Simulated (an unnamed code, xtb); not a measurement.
Two isomers of C4H3BF2S

We compare I, `FB(F)c1cccs1`, a singlet, with II, `C=CC(=C=S)B(F)F`, a singlet. Both are isolated molecules in the gas phase, relaxed with PBE0-D3(BJ)/def2-SVP; the shapes shown needn't be the lowest conformers.

I (Å):

```xyz
11

C    -1.7404    0.8099    0.2991
C    -2.9171    0.4527   -0.3360
C    -3.5260   -0.6981    0.2165
C    -2.8029   -1.2070    1.2711
B    -0.8212    1.9937   -0.0300
F    -1.1099    2.8209   -1.0205
F     0.2841    2.2321    0.6556
S    -1.3970   -0.2922    1.5845
H    -3.3202    1.0164   -1.1792
H    -4.4571   -1.1382   -0.1423
H    -3.0366   -2.0817    1.8780
```

II (Å):

```yaml
atoms:
  - { symbol: C, position_ang: [0.6956, -0.7377, -1.2887] }
  - { symbol: C, position_ang: [-0.2179, 0.2399, -1.2357] }
  - { symbol: C, position_ang: [-1.0489, 0.5925, -0.0729] }
  - { symbol: C, position_ang: [-1.9211, 1.5957, -0.1447] }
  - { symbol: B, position_ang: [-1.0229, -0.1121, 1.3048] }
  - { symbol: F, position_ang: [-1.8124, 0.2824, 2.2894] }
  - { symbol: F, position_ang: [-0.2184, -1.1299, 1.5564] }
  - { symbol: S, position_ang: [-2.9403, 2.7587, -0.2087] }
  - { symbol: H, position_ang: [0.9125, -1.3854, -0.4381] }
  - { symbol: H, position_ang: [1.2551, -0.9084, -2.2109] }
  - { symbol: H, position_ang: [-0.3845, 0.8527, -2.1278] }
```

Quicker runs give these differences E(II) − E(I): GFN2-xTB +36.6 kcal/mol; HF/STO-3G +57.9 kcal/mol (at GFN2-xTB geometries); r2SCAN-D4/def2-SVP +35.4 kcal/mol (at GFN2-xTB geometries).

**Question.** Estimate E(II) − E(I) at the level CCSD(T)/def2-SVP + ΔMP2/def2-TZVPP.

**Answer.** Calculated at CCSD(T)/def2-SVP + ΔMP2/def2-TZVPP: E(II) − E(I) = +36.3 kcal/mol, so structure I lies lower.

The same difference at several levels:

```csv
level,geometry,E(II) − E(I) (kcal/mol),departure from the last row (kcal/mol),"job, with rough time for the two"
GFN2-xTB,GFN2-xTB,+36.6,+0.3,optimisation
HF/STO-3G,GFN2-xTB,+57.9,+21.6,"single point, 0.36 s"
r2SCAN-D4/def2-SVP,GFN2-xTB,+35.4,−0.9,"single point, 3.4 s"
PBE0-D3(BJ)/def2-SVP,PBE0-D3(BJ)/def2-SVP,+38.5,+2.2,"optimisation, 28 s"
HF/def2-SVP,PBE0-D3(BJ)/def2-SVP,+32.1,−4.2,part of the CCSD(T) run
MP2/def2-SVP,PBE0-D3(BJ)/def2-SVP,+36.4,+0.1,part of the CCSD(T) run
CCSD(T)/def2-SVP,PBE0-D3(BJ)/def2-SVP,+31.9,−4.4,single point
CCSD(T)/def2-SVP + ΔMP2/def2-TZVPP,PBE0-D3(BJ)/def2-SVP,+36.3,,"single point, 54 s"
```

As drawn, II has 2 C=C, 1 C–C, 1 C=S in place of 3 C∷C, 2 C∷S (∷ is an aromatic bond). Structure I has a 5-membered ring (with an aromatic ring), II no ring.

None of the levels shown reverses the order. The largest departure from CCSD(T)/def2-SVP + ΔMP2/def2-TZVPP is that of HF/STO-3G, 21.6 kcal/mol. The last row adds to CCSD(T) the change of the MP2 difference between the two basis sets, here +4.4 kcal/mol, a large step that makes the value less sure.

With thermal terms from frequencies at re-optimised GFN2-xTB minima (ideal gas, soft modes damped towards free rotors, one conformer each, 298.15 K, 1 atm): on the last row, ΔE + ΔZPE = +35.1, ΔH = +36.0, ΔG = +33.8 kcal/mol.

The correlated steps freeze 12 core orbitals. Programs: unnamed code, xtb 6.7.1; the last row on 4 threads of Arm Neoverse V1 on a shared host.
